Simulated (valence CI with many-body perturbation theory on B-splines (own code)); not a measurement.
Which ion has this spectrum?

A relativistic CI+MBPT calculation for an atom or ion with 15 electrons gives these levels (eV):

| J | Parity | E | g |
| --- | --- | --- | --- |
| 3/2 | odd | 0.0 | 1.32 |
| 3/2 | even | 326.7 | 0.77 |
| 5/2 | even | 629.7 | 1.18 |
| 3/2 | odd | 1340.7 | 1.44 |
| 5/2 | odd | 1355.8 | 1.17 |
| 1/2 | odd | 1378.2 | 0.63 |
| 5/2 | even | 1616.8 | 1.43 |
| 3/2 | even | 1648.1 | 1.10 |
| 1/2 | even | 1658.3 | 1.65 |
| 5/2 | even | 1661.6 | 0.96 |
| 1/2 | even | 1668.3 | 0.50 |
| 3/2 | even | 1670.8 | 0.93 |
| 7/2 | even | 1677.7 | 0.99 |
| 5/2 | even | 1724.1 | 1.13 |

The energies are calculated, and their last digits are not significant.

Question: Which is it?
A. Bk82+
B. Pu79+
C. Fm85+
D. Es84+

Answer: A. Bk82+, ground level (3s^2 3p1/2^2 3p3/2) J=3/2.

Timing: the run behind this took 2.4 min of wall time on one thread of Arm Neoverse V2. The host was shared with other jobs.
